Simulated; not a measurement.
Consider the ligand exchange at the Al–C bond: `C=[C](Cl)[AlH][SiH3]` + `[AlH2][SH]` → `[AlH2][S][AlH][SiH3]` + `C=CCl`.

Gas-phase electronic energies from the program, PBE0-D4/def2-TZVP geometries. CCSD(T)/CBS adds triple-zeta CCSD(T) − MP2 to the extrapolated MP2 energy (def2 sets, frozen cores). This one scheme is used for every species. Functionals use def2-TZVPP. Each species was taken in one conformer, which may not be the lowest. Close contacts that the SMILES don't draw, and that count in the energies: H···Al 2.01 Å in `[AlH2][S][AlH][SiH3]`.

`C=[C](Cl)[AlH][SiH3]`:

```xyz
11

C    -1.246   -1.487    0.571
C    -0.173   -1.644   -0.203
Cl    0.212   -3.248   -0.786
Al    0.994   -0.166   -0.724
Si    0.427    2.072    0.114
H    -1.896   -2.308    0.860
H    -1.497   -0.498    0.940
H     2.244   -0.452   -1.653
H     1.549    2.641    0.915
H     0.172    3.013   -1.015
H    -0.787    2.076    0.980
```

`[AlH2][SH]`:

Z-matrix (Å, degrees):
```
Al
S 1 2.181
H 1 1.579 2 116.5
H 1 1.581 2 118.9 3 -180.0
H 2 1.344 1 93.7 3 180.0
```

`[AlH2][S][AlH][SiH3]`:

Z-matrix (Å, degrees):
```
Al
Al 1 3.091
Si 1 2.969 2 47.9
S 1 2.237 2 44.1 3 156.6
H 1 1.589 2 90.5 3 -76.2
H 1 1.581 2 143.4 3 82.3
H 2 1.578 1 165.9 3 139.8
H 3 1.490 1 131.6 2 104.8
H 3 1.485 1 106.9 2 -118.5
H 3 1.536 1 38.4 2 149.3
```

`C=CCl`:

Z-matrix (Å, degrees):
```
C
C 1 1.320
H 1 1.083 2 119.4
H 1 1.083 2 122.2 3 180.0
Cl 2 1.721 1 123.5 3 -180.0
H 2 1.083 1 123.6 3 -0.0
```

```json
{"level": "PBE0", "ΔE (kcal/mol)": "-29.0"}
{"level": "CCSD(T)/def2-TZVPP", "ΔE (kcal/mol)": "-26.8"}
```

Q: What does CCSD(T)/CBS give? (An estimate is asked.)

A: the program gave: -27.6 kcal/mol. The listed levels differ from it by -1.4, 0.8 kcal/mol.

Largest T1 diagnostic among the species: 0.013.

The D4 term adds −1.4 kcal/mol with B3LYP and −0.7 kcal/mol with PBE0; it sums over pairs of atoms, weighted by their polarisabilities, and B3LYP, whose exchange is more repulsive, gets the larger term. From PBE to PBE0 (25 % exact exchange), in def2-TZVPP and without D4, ΔE moves by −0.9 kcal/mol. In def2-TZVPP, CCSD(T) changes the Hartree–Fock value by −4.0 kcal/mol (the triples alone add −0.7 kcal/mol) and MP2 changes it by −5.0 kcal/mol.

B3LYP here is the variant with VWN-RPA as its local correlation; programs differ in this.

CCSD(T)/CBS has its own doubt, a few kJ/mol and more with outer-core shells, so smaller differences from it don't rank the levels.

Wall times of runs on species here (5 to 11 atoms): PBE0-D4/def2-TZVPP single point (4 runs), 0.6 to 8.5 s each; PBE0-D4/def2-TZVP vibrational analysis (3 runs), 15 s to 4.4 min each; PBE0-D4/def2-TZVP relaxation (4 runs), 4.2 s to 2.3 min each; CCSD(T)/def2-TZVPP single point (4 runs), 4.2 s to 10 min each. They ran on 2 to 4 threads of various Arm Neoverse and Intel Xeon processors (where recorded). Some hosts were shared, so the times are rough. The program was a development build.
